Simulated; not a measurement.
Start from `C[CH]1[SiH2][GeH2]1` and change one atom or group to get `F[CH]1[SiH2][GeH2]1`.

PBE0-D4/def2-TZVP geometries, multiplicity 1.

Scalar relativity is left out up to krypton.

```csv
property,`C[CH]1[SiH2][GeH2]1`
LUMO energy (ωB97M-V/def2-TZVPP) / eV,1.44
LUMO energy (PBE0/def2-TZVPP) / eV,-0.24
HOMO–LUMO gap (PBE/def2-TZVPP) / eV,4.43
size of the dipole moment (PBE/def2-TZVPP) / D,0.64
HOMO–LUMO gap (ωB97M-V/def2-TZVPP) / eV,9.90
LUMO energy (B3LYP/def2-TZVPP) / eV,-0.48
```

Problem. Give the same properties after the change, and the shifts. (Best estimate.)

Solution. Computed: 
```csv
property,`F[CH]1[SiH2][GeH2]1`,shift
LUMO energy (ωB97M-V/def2-TZVPP) / eV,1.15,-0.29
LUMO energy (PBE0/def2-TZVPP) / eV,-0.57,-0.33
HOMO–LUMO gap (PBE/def2-TZVPP) / eV,4.45,0.02
size of the dipole moment (PBE/def2-TZVPP) / D,1.40,0.76
HOMO–LUMO gap (ωB97M-V/def2-TZVPP) / eV,10.06,0.16
LUMO energy (B3LYP/def2-TZVPP) / eV,-0.80,-0.32
```

With PBE0 the HOMO falls by 0.43 eV and the LUMO falls by 0.33 eV, so the gap widens by about 0.10 eV. PBE moves the HOMO by -0.34 eV and ωB97M-V by -0.45 eV. Dipoles are sizes alone; their direction can turn.

B3LYP here is the variant with VWN-RPA as its local correlation; programs differ in this.

Positive LUMOs are unbound, so they and the gaps depend on the basis.

Wall-clock times of runs on species here (9 to 12 atoms): PBE0-D4/def2-TZVPP single point (2 runs), 2.3 to 2.9 s each; wB97M-V/def2-TZVPP single point (2 runs), 7.5 to 11 s each; PBE0-D4/def2-TZVP relaxation (2 runs), 18 to 27 s each. They ran on 4 threads of Arm Neoverse V1 or Intel Xeon 6975P-C. The hosts were shared, and the program was a development build.
